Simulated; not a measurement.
Consider the ligand exchange at the In–C bond: `C=[C](F)[InH2]` + ethanol → `CC[O][InH2]` + `C=CF`.

Calculated with an electronic-structure code (gas phase, PBE0-D4/def2-TZVP geometries, no zero-point term in ΔE). CBS: MP2 limit from def2 TZ/QZ plus the TZ coupled-cluster correction, frozen cores. def2 core potentials past Kr. For In outer-core shells are correlated without core-valence functions, which leaves a few kJ/mol of doubt a bond. One conformer a species, not always the lowest.

| species | HF/def2-TZVPP energy (Eh) |
| --- | --- |
| `C=[C](F)[InH2]` | -366.72027 |
| `CCO` | -154.14878 |
| `CC[O][InH2]` | -343.92397 |
| `C=CF` | -176.96262 |

Problem. Work out ΔE.

Solution. ΔE = (-343.92397) + (-176.96262) − (-366.72027) − (-154.14878) = -0.01754 Eh = -0.48 eV. CCSD(T)/CBS gives -0.54 eV.

Largest T1 diagnostic among the species: 0.016.

From r2SCAN to r2SCAN0 (25 % exact exchange), in def2-TZVPP and without D4, ΔE moves by +0.05 eV. Leaving LDA and LC-ωPBE aside and taking each functional with its dispersion term where it has one, the values, not all of them listed here, spread over 0.13 eV, from B97M-V to HSE06-D4.

Wall-clock times of runs on species here (6 to 11 atoms): HSE06-D4/def2-TZVPP single point, 1.1 s; PBE0-D4/def2-TZVP vibrational analysis (4 runs), 30 s to 5.3 min each. They ran on 2 threads of Arm Neoverse V1 (where recorded). Some hosts were shared, so the times are rough. The program was a development build.
